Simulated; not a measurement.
Problem. Valence configurations of neutral actinium (all share [Rn]). Calculated with a radial shooting solver on a logarithmic mesh with Libxc functionals: scalar-relativistic Kohn-Sham, PBE, spin-polarised, spherical densities, point nucleus; open shells are filled with parallel spins first (spin-orbit coupling, left out, can overturn this in heavy ions). Order these by energy: 5f0.5 7s2 7p0.5; 6d1 7s1 7p1; 6d2 7s1; 7s2 7p1; 6d1 7s2; 6d2.5 7s0.5; 6d3.

Solution. From the lowest, in eV above it: 6d1 7s2 0.000; 6d2 7s1 0.907; 7s2 7p1 1.410; 5f0.5 7s2 7p0.5 1.794; 6d2.5 7s0.5 1.822; 6d1 7s1 7p1 2.144; 6d3 2.746. NIST lists [Rn] 6d1 7s2 as the ground configuration; this level of theory agrees among the configurations tried. The energies are those of spherical high-spin densities, not of single terms. No valid solution was reached for [Rn] 5f1 7s2; [Rn] 5f1 6d1 7s1; [Rn] 5f2 6d1.

Time and hardware: 10 timed runs behind this (3 unconverged or failed) lasted 0.32 to 3.8 s of wall time each (median 0.35 s), on one thread (processor not recorded).
